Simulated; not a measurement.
Values are calculated unless marked as measured or tabulated.
All-electron atom: the fermium ion Fm+ in [Rn] 5f12 7s1.

Level of theory: scalar-relativistic Kohn-Sham, MS2 meta-GGA, spin-polarised, spherical densities, finite nucleus; open shells are filled with parallel spins first (spin-orbit coupling, left out, can overturn this in heavy ions); meta-GGA in the generalised Kohn-Sham scheme; Fermi nuclear charge, rms radius 5.89 fm (estimated from 0.836 A^(1/3) + 0.57 fm) (a radial shooting solver on a logarithmic mesh with Libxc functionals).

Energy parts (Ry):
total: -69384.0538
kinetic: 84782.2857
electron-nucleus: -178548.6136
Hartree: 25478.3517
exchange-correlation: -1096.0777

Orbitals (lengths in bohr, moments of r in powers of bohr; <r^-3> diverges for s and p1/2; r(max) is where P^2 peaks; r(90%) holds 90 % of the orbital's charge):
orbital,occ.,eigenvalue (Ry),r(max),<r^-3>,r(90%),<r^2>
1s up,1,-10484.22,0.006914,-,0.0224,0.0002049
1s down,1,-10484.22,0.006914,-,0.0224,0.0002049
2s up,1,-2027.385,0.04222,-,0.0789,0.003024
2s down,1,-2027.384,0.04222,-,0.0789,0.003024
2p up,3,-1629.124,0.03707,68330,0.0789,0.002844
2p down,3,-1629.123,0.03707,68330,0.0789,0.002844
3s up,1,-525.8804,0.1202,-,0.191,0.01940
3s down,1,-525.8655,0.1202,-,0.191,0.01940
3p up,3,-417.2633,0.1252,17130,0.204,0.02160
3p down,3,-417.2449,0.1252,17130,0.204,0.02160
3d up,5,-334.8839,0.1029,1749,0.193,0.01815
3d down,5,-334.8676,0.1029,1749,0.193,0.01815
4s up,1,-140.8348,0.2669,-,0.399,0.08796
4s down,1,-140.8249,0.2669,-,0.399,0.08796
4p up,3,-105.4426,0.2892,4704,0.439,0.1052
4p down,3,-105.4340,0.2892,4704,0.439,0.1052
4d up,5,-73.96579,0.2917,445.4,0.464,0.1138
4d down,5,-73.95328,0.2918,445.3,0.464,0.1138
4f up,7,-42.20494,0.2498,102.7,0.467,0.1078
4f down,7,-42.18298,0.2498,102.7,0.467,0.1078
5s up,1,-32.63276,0.5432,-,0.799,0.3599
5s down,1,-32.56812,0.5430,-,0.798,0.3595
5p up,3,-21.35946,0.6085,1202,0.913,0.4644
5p down,3,-21.27926,0.6081,1204,0.912,0.4638
5d up,5,-10.61265,0.6779,95.90,1.08,0.6270
5d down,5,-10.52073,0.6773,96.11,1.08,0.6266
5f up,7,-0.90733,0.8255,11.34,1.80,1.548
5f down,5,-0.81848,0.8256,11.27,1.82,1.568
6s up,1,-4.92040,1.141,-,1.79,1.761
6s down,1,-4.84414,1.142,-,1.79,1.767
6p up,3,-2.36635,1.396,172.5,2.34,2.918
6p down,3,-2.30199,1.399,171.6,2.34,2.916
6d up,0,-0.48292,2.213,4.209,4.70,10.53
6d down,0,-0.41215,2.185,4.324,4.67,10.42
7s up,1,-0.72974,3.017,-,5.03,13.49
7s down,0,-0.64458,3.008,-,5.01,13.39
7p up,0,-0.38688,4.172,15.29,6.99,25.81

The highest occupied level is 7s up at -9.929 eV. For comparison, the ionisation energy in NIST's Atomic Spectra Database is 12.4 eV (semi-empirical). In exact Kohn-Sham theory the highest level is minus the ionisation energy, but local and semilocal functionals leave it too shallow, through self-interaction and a potential that decays too fast; potentials with the right tail come closer. The density falls to 0.001 e/bohr^3 at r = 4.34 bohr. Spin moment in Bohr magnetons: 3. Summed over all electrons, <r^2> = 66.79 bohr^2, which gives a Langevin (diamagnetic) susceptibility term of -52.9 x 10^-6 cm^3/mol. The spin density at the nucleus is 323.2 e/bohr^3 (1s 1.1, 2s -1.0, 3s -12.8, 4s 12.4, 5s -28.9, 6s 22.6, 7s 329.8). The electron density at the nucleus is 1.367e+07 e/bohr^3 (large components only).

Timing: the calculation behind this needed 0.44 s on one thread (processor not recorded).
